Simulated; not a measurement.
The gradient vanishes at this geometry of C4H11Ge (point group C1).

```xyz
16

C     -1.1955    -0.2419    -1.2964
C      0.0112     0.4985    -0.8381
C     -0.3528     1.7190     0.0214
C      1.0451    -0.4222    -0.1559
Ge     0.4236    -1.4170     1.4459
H     -2.1395     0.2791    -1.4607
H     -1.1240    -1.2792    -1.6267
H      0.5201     0.9010    -1.7461
H     -1.0312     2.3907    -0.5245
H     -0.8561     1.4159     0.9510
H      0.5463     2.2922     0.2920
H      1.3946    -1.1862    -0.8685
H      1.9315     0.1601     0.1404
H     -0.1566    -0.4801     2.5349
H     -0.6547    -2.4655     1.0763
H      1.6384    -2.1642     2.0556
```
Charge 0, spin multiplicity 2.

Task: Minimum or saddle, according to PBE/def2-TZVP, unrestricted as run?

Result: Minimum. Harmonic wavenumbers (cm⁻¹): 43, 120, 136, 159, 230, 334, 358, 419, 467, 491, 535, 651 (the lowest ones). Another start of this set ends 0.40 kcal/mol lower at this level (same bonds; that end against this one: another conformation, C–C–C–Ge torsions 63/173° against 59/69°; C1). At this point <S²> = 0.75.
